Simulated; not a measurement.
Compare A (`C[CH](Cl)[GeH2][F]`) with its isomer B (`C[C](F)(Cl)[GeH3]`).

Program: an electronic-structure code. Geometries: PBE0-D4/def2-TZVP. ΔE: electronic, gas phase. CBS: MP2 limit from def2 TZ/QZ plus the TZ coupled-cluster correction, frozen cores. DFT in def2-TZVPP. B3LYP here is the variant with VWN-RPA as its local correlation; programs differ in this. For Ge outer-core shells are correlated without core-valence functions, which leaves a few kJ/mol of doubt a bond. Scalar relativity is left out up to krypton. One conformer a species, not always the lowest.

Which isomer does CCSD(T)/CBS put lower? Give the gap. (An estimate is asked.)

The program gave: A, by 141.6 kJ/mol.

Give E(B) − E(A) in kJ/mol with CCSD(T)/def2-TZVPP, MP2/def2-TZVPP, B3LYP-D4, CCSD/def2-TZVPP, r2SCAN-D4, B2PLYP, B3LYP. (An estimate is asked.)

The program gave: CCSD(T)/def2-TZVPP 140.5, MP2/def2-TZVPP 149.7, B3LYP-D4 135.8, CCSD/def2-TZVPP 142.9, r2SCAN-D4 132.0, B2PLYP 142.2, B3LYP 137.0. None reverses the order clearly.

Largest T1 diagnostic: 0.011.

From PBE to PBE0 (25 % exact exchange), in def2-TZVPP and without D4, E(B) − E(A) moves by +5.9 kJ/mol.

Wall times of runs on species here (11 atoms): CCSD(T)/def2-TZVPP single point (2 runs), 3.8 to 9.5 s each; PBE0-D4/def2-TZVP relaxation (2 runs), 12 to 14 s each. They ran on one NVIDIA H100 GPU, with 2 threads of AMD EPYC 7R13. The hosts and some GPUs were shared, and the program was a development build.
